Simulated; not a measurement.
An input meant for SiF2Me2 (C2H6F2Si) (charge 0, singlet).

```yaml
crystal:
  periodic: [false, false, false]
  atoms:
    - {symbol: Si, position_ang: [0.532688, 0.002976, 0.371149]}
    - {symbol: F, position_ang: [0.599789, 0.001799, 1.992393]}
    - {symbol: F, position_ang: [2.076697, 0.013156, -0.127716]}
    - {symbol: C, position_ang: [-0.283467, 1.564464, -0.190026]}
    - {symbol: H, position_ang: [-1.329958, 1.605813, 0.149044]}
    - {symbol: H, position_ang: [-0.276674, 1.638450, -1.288353]}
    - {symbol: H, position_ang: [0.242319, 2.442372, 0.215204]}
    - {symbol: C, position_ang: [-0.264706, -1.567524, -0.191850]}
    - {symbol: H, position_ang: [-0.310778, -1.613945, -1.290735]}
    - {symbol: H, position_ang: [-1.291333, -1.648295, 0.197195]}
    - {symbol: H, position_ang: [0.305412, -2.439266, 0.163707]}
basis:
  gaussian: {orbitals: def2-TZVP}
magnetization: {spin_polarized: true, initial_magnetization: 1}
hamiltonian: {xc: {name: wPBEh}}
output: {forces: true}
```

```sh
$ dft run in.yaml --threads 4 --pin off --events-out ev --progress --plain --max-ram 3916MiB
```

Output, abridged:

```
Error: a molecule whose nuclei and cores have a total charge of 50 cannot have a net charge of 0 together with 1 unpaired electrons
```

In this input the number of unpaired electrons doesn't fit the electron count. The program refused the input.

Timing: the run behind this (11 atoms in its input) lasted 0.05 s of wall time on 4 threads of Intel Xeon at 2.5 GHz. The host was shared, so the time is rough. The program was a development build.
